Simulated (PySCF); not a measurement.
Screening by computed properties: pick the candidate that meets the target.

All species are isolated and taken at one optimised geometry, non-relativistic unless stated; the electronic structure was computed with PySCF and density fitting.

Dipoles, sizes and rotational constants follow the conformer. The torsions of the flexible species, by atom-mapped SMILES:
- `[CH3:1][C:2]([CH3:3])[C:4]1=[CH:5][CH:6]=[CH:7][CH2:8]1`: C1–C2–C4–C5 180°
- `[H]/[C:1]=[C:2](\[CH:3]=[CH2:4])[C:5](=[CH2:6])[CH2:7][CH3:8]`: C1–C2–C3–C4 149°, C1–C2–C5–C6 142°, C2–C5–C7–C8 -70°
- `[CH2:1]1[CH2:2][C@@H:3]2[C:4]1[C@@H:5]2[CH:6]1[CH2:7][CH2:8]1`: C4–C5–C6–C7 -169°

Task: Wanted: isotropic g value between 2.0022 and 2.0027 (unrestricted B3LYP/pcH-1, mean-field spin–orbit) and smallest rotational constant above 1.4 GHz (GFN2-xTB), at GFN2-xTB geometries. Which candidate meets both?
A. `N#C[C+]1[CH][C@@H]2C=C(F)[C@H]12` [radical]
B. `[H]/[C]=C(\C=C)C(=C)CC` [radical]
C. `CC1=C[C]=CC1(C)C` [radical]
D. `C[C](C)C1=CC=CC1` [radical]
E. `[CH2]C1=COC(=S)[C@@H]1C#N` [radical]
F. `C1C[C@@H]2[C]1[C@@H]2C1CC1` [radical]

Result: B. Computed values:
| species | isotropic g value | smallest rotational constant |
| --- | --- | --- |
| CC1=C[C]=CC1(C)C [radical] | 2.00213 | 1.697 GHz |
| [H]/[C]=C(\C=C)C(=C)CC [radical] | 2.00228 | 1.421 GHz |
| C[C](C)C1=CC=CC1 [radical] | 2.00262 | 1.142 GHz |
| C1C[C@@H]2[C]1[C@@H]2C1CC1 [radical] | 2.00288 | 1.340 GHz |
| N#C[C+]1[CH][C@@H]2C=C(F)[C@H]12 [radical] | 2.00328 | 1.068 GHz |
| [CH2]C1=COC(=S)[C@@H]1C#N [radical] | 2.00458 | 0.869 GHz |

Timing: 6 timed runs behind this (inputs of 13 to 19 atoms) took 41 s to 2.4 min of wall time each (median 97 s), on one thread of various AMD EPYC and Arm Neoverse processors. The hosts were shared with other jobs.
